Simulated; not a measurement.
The structure below was handed to an optimiser as a first guess. Ge3H5, drawn as [GeH2][GeH]=[GeH2].

```xyz
8

Ge    -0.0205     1.0275    -0.1820
Ge     2.0344    -0.2793    -0.2084
Ge    -1.9071    -0.1238    -0.0815
H      0.0550     2.4062    -0.6361
H      2.7896    -0.0140     1.1307
H      1.7565    -1.7632    -0.4343
H     -1.6111    -1.6937    -0.0405
H     -3.0968     0.4402     0.4519
```
Charge 0, spin multiplicity 2.

### Question
What does the optimisation end at, by PBE0/def2-TZVP, unrestricted?

### Answer
After 14 energy evaluations the energy has fallen by 16.1 kcal/mol and the intended bonds are there. The end point (Cs): minimum.

Final geometry:
```xyz
8

Ge     0.0158     0.7667     0.3067
Ge     2.0019    -0.3402    -0.2400
Ge    -1.9975    -0.1967    -0.3915
H      0.0849     2.2595    -0.0910
H      3.2893     0.3787     0.2132
H      2.0662    -1.8170     0.1993
H     -2.1998    -1.6643     0.0371
H     -3.2607     0.6133    -0.0340
```

Another start of this set ends 8.58 kcal/mol lower at this level ([GeH]1[GeH2][GeH2]1; Cs). <S²> is 0.86 against 0.75 for a pure state. Bonds are judged by distance (1.2 times the sum of covalent radii, 1.32 for bridging hydrogen, 1.5 where pieces are held stiffly; atoms across a flat four-ring of two O, N, S or halogen bridges, and doubly bridged s-block atoms, are not joined).
